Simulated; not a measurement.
Species: I3+. Configuration: [Kr] 4d10 5s1 5p2 4f1 (not the ground configuration).

Calculated with a radial shooting solver on a logarithmic mesh with Libxc functionals: scalar-relativistic Kohn-Sham, r2SCAN, spin-polarised, spherical densities, finite nucleus; open shells are filled with parallel spins first (spin-orbit coupling, left out, can overturn this in heavy ions); meta-GGA in the generalised Kohn-Sham scheme; Fermi nuclear charge, rms radius 4.75 fm.

Energy parts (eV):
part                       energy
total                 -193575.827
kinetic                203189.490
electron-nucleus      -466689.026
Hartree                 74839.615
exchange-correlation    -4915.908

Orbitals (lengths in bohr, moments of r in powers of bohr; <r^-3> diverges for s and p1/2):
orbital  occ.  eigenvalue (eV)  <r^-3>   <1/r>      <r^4>
1s up       1        -33076.88       -   56.83  2.647e-06
1s down     1        -33076.67       -   56.83  2.647e-06
2s up       1        -5156.642       -   13.04  0.0004505
2s down     1        -5156.620       -   13.04  0.0004505
2p up       3        -4628.818    5774   12.46  0.0003262
2p down     3        -4628.710    5774   12.46  0.0003262
3s up       1        -1074.642       -   4.684    0.01918
3s down     1        -1074.465       -   4.684    0.01917
3p up       3        -902.4579    1108   4.446    0.02021
3p down     3        -902.2494    1108   4.446    0.02019
3d up       5        -645.0039   152.0   4.200    0.01774
3d down     5        -644.8070   152.0   4.200    0.01772
4s up       1        -218.8761       -   1.879     0.5654
4s down     1        -218.2283       -   1.878     0.5626
4p up       3        -164.6474   213.1   1.722     0.7806
4p down     3        -163.9813   213.1   1.723     0.7663
4d up       5         -85.3103   22.23   1.440      1.677
4d down     5         -84.2624   22.60   1.454      1.538
5s up       1         -50.0318       -  0.7103      20.04
5s down     0         -43.9435       -  0.7261      19.96
5p up       2         -37.3089   29.19  0.6183      34.22
5p down     0         -31.3675   28.64  0.6095      38.79
4f up       1         -14.5023  0.6999  0.5807      108.3

The highest occupied level is 4f up at -14.502 eV. The configuration is held as typed, so some empty levels lie below it. The density falls to 0.001 e/bohr^3 at r = 3.90 bohr. Summed over all electrons, <r^2> = 37.86 bohr^2, which gives a Langevin (diamagnetic) susceptibility term of -30 x 10^-6 cm^3/mol. The spin density at the nucleus is 87.08 e/bohr^3 (1s -0.01, 2s 0.59, 3s 0.30, 4s 1.22, 5s 84.98). The electron density at the nucleus is 2.568e+05 e/bohr^3 (large components only).

Time and hardware: the calculation behind this took 0.21 s of wall time on one thread (processor not recorded).
